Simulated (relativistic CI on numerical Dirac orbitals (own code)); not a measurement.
# Charge states of francium

Method of calculation: Dirac-Coulomb-Breit CI, orbitals from a KLI potential per configuration, model QED (radiative potential, 1s self-energy scaled to tabulated hydrogen-like ionisation energies), valence Slater integrals scaled by 0.9 (own radial code, finite nucleus).

Each species is treated in one configuration, given outside its closed core. Radial values are for the open shell of highest l, unscaled and averaged over j; ζ includes the Breit term. Labels give the leading LS character, summed over repeated terms.

```
  Ion     Configuration  Its lowest level  LS weight (%)  ζ (cm⁻¹)  F² (cm⁻¹)  F⁴ (cm⁻¹)  ⟨r⟩ (bohr)  ⟨r²⟩ (bohr²)
Fr²⁴⁺  4d10.4f14.5s2.5p                 ?              ?         ?          ?          ?           ?             ?
Fr²⁵⁺     4d10.4f14.5s2              1S_0            100                                                          
Fr²⁶⁺      4d10.4f14.5s            2S_1/2            100                                      0.6805        0.5157
Fr²⁷⁺         4d10.4f14              1S_0            100                                                          
Fr²⁸⁺         4d10.4f13           2F°_7/2            100     18050                            0.3729        0.1609
Fr²⁹⁺         4d10.4f12              3H_6             96     18560     281400     182500      0.3683        0.1567
Fr³⁰⁺         4d10.4f11          4I°_15/2             86     19080     285600     185500      0.3638        0.1526
Fr³¹⁺         4d10.4f10              5I_8             66     19620     289800     188400      0.3595        0.1488
Fr³²⁺          4d10.4f9          6H°_15/2             51     20160     293900     191200      0.3554        0.1451
Fr³³⁺          4d10.4f8     J = 6 (mixed)             43     20710     298000     194100      0.3513        0.1416
Fr³⁴⁺          4d10.4f7   J = 7/2 (mixed)             38     21270     302000     196900      0.3474        0.1382
Fr³⁵⁺          4d10.4f6     J = 0 (mixed)             43     21850     306100     199800      0.3436         0.135
Fr³⁶⁺          4d10.4f5   J = 5/2 (mixed)             36     22430     310100     202500      0.3399         0.132
Fr³⁷⁺          4d10.4f4              5I_4             55     23020     314000     205300      0.3363         0.129
Fr³⁸⁺          4d10.4f3           4I°_9/2             67     23630     318000     208100      0.3328        0.1262
Fr³⁹⁺          4d10.4f2              3H_4             82     24250     321900     210800      0.3294        0.1235
Fr⁴⁰⁺           4d10.4f           2F°_5/2            100     24880                            0.3261        0.1209
Fr⁴¹⁺              4d10              1S_0            100                                                          
Fr⁴²⁺               4d9            2D_5/2            100    130300                            0.3445        0.1358
Fr⁴³⁺               4d8              3F_4             86    132300     292100     198900      0.3424        0.1341
Fr⁴⁴⁺               4d7            4F_9/2             56    134200     293900     200100      0.3402        0.1325
Fr⁴⁵⁺               4d6     J = 4 (mixed)             42    136200     295600     201300      0.3381        0.1308
Fr⁴⁶⁺               4d5   J = 5/2 (mixed)             26    138200     297300     202500       0.336        0.1292
Fr⁴⁷⁺               4d4              3P_0             61    140300     299000     203700       0.334        0.1277
```

Q: Fill in the row of Fr²⁴⁺.

A: Its lowest level 2P°_1/2; LS weight (%) 100; ζ (cm⁻¹) 255600; ⟨r⟩ (bohr) 0.746; ⟨r²⟩ (bohr²) 0.6216.

Run times: 24 timed runs behind this needed 0.05 to 0.12 s of wall time each (median 0.07 s), on one thread (processor not recorded).
